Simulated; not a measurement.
Reactions of F2H3InSi (`[F][In]([F])[SiH3]`).

Gas-phase electronic energies from the program, PBE0-D4/def2-TZVP geometries. CCSD(T)/CBS is the MP2 limit (def2-TZVPP, def2-QZVPP) plus CCSD(T) − MP2 in def2-TZVPP, frozen cores. This one scheme is used for every species. Functionals use def2-TZVPP. Elements past krypton have def2 core potentials. For Ge, I, In, Se, Sn outer-core shells are correlated without core-valence functions, which leaves a few kJ/mol of doubt a bond. Scalar relativity is left out up to krypton. Each species was taken in one conformer, which may not be the lowest.

```tsv
reaction	ωB97X-V (eV)	CCSD/CBS(def2) (eV)	PBE0-D4 (eV)
`[F][In]([F])[SiH3]` + `C=C([SiH3])NC` → `C[NH][In]([F])[F]` + `C=C([SiH3])[SiH3]`	0.21	0.07	0.36
`[F][In]([F])[SiH3]` + `B[CH2][SnH3]` → `[SiH3]B[CH2][SnH3]` + `[F][InH][F]`	0.58	0.62	0.58
`[F][In]([F])[SiH3]` + `F[SiH](F)S` → `[F][InH][SiH3]` + `F[Si](F)(F)S`	-0.79	-0.83	-0.83
`[F][In]([F])[SiH3]` + `CC` → `[F][InH][SiH3]` + `CCF`	1.47	1.56	1.44
`[F][In]([F])[SiH3]` + `NC1CC1` → `[NH2][In]([F])[F]` + `[SiH3]C1CC1`	-0.10	-0.17	-0.01
`[F][In]([F])[SiH3]` + `C[O][GeH]([OH])[Cl]` → `C[O][GeH]([Cl])[O][SiH3]` + `[F][InH][F]`	-0.58	-0.58	-0.42
`[F][In]([F])[SiH3]` + `CS[SiH2]O` → `CS[SiH2]O[SiH3]` + `[F][InH][F]`	-0.60	-0.60	-0.45
`[F][In]([F])[SiH3]` + `ClC[SiH2][SeH]` → `[F][In]([F])[SeH]` + `[SiH3][SiH2]CCl`	0.13	0.15	0.12
`[F][In]([F])[SiH3]` + HCl → `[F][In]([F])[Cl]` + SiH₄	-0.45	-0.43	-0.34
`[F][In]([F])[SiH3]` + HI → `[F][In]([F])[I]` + SiH₄	-0.81	-0.87	-0.75
```

Question: Give the CCSD(T)/CBS values in the same order. (An estimate is asked.)

Answer: the program gave: 0.07, 0.59, -0.81, 1.57, -0.20, -0.56, -0.58, 0.14, -0.42, -0.86 eV.

Largest T1 diagnostic: 0.017, for `[F][InH][F]`.

Wall times of runs on species here (2 to 14 atoms): PBE0-D4/def2-TZVPP single point (27 runs), 0.2 to 6 s each on 2 to 4 threads, plus one NVIDIA H100 GPU for one of the runs; PBE0-D4/def2-TZVP vibrational analysis (21 runs), 1.5 s to 3.9 min each on 2 to 4 threads. They ran on various AMD EPYC, Arm Neoverse and Intel Xeon processors (where recorded). Some hosts and some GPUs were shared, and the program was a development build.
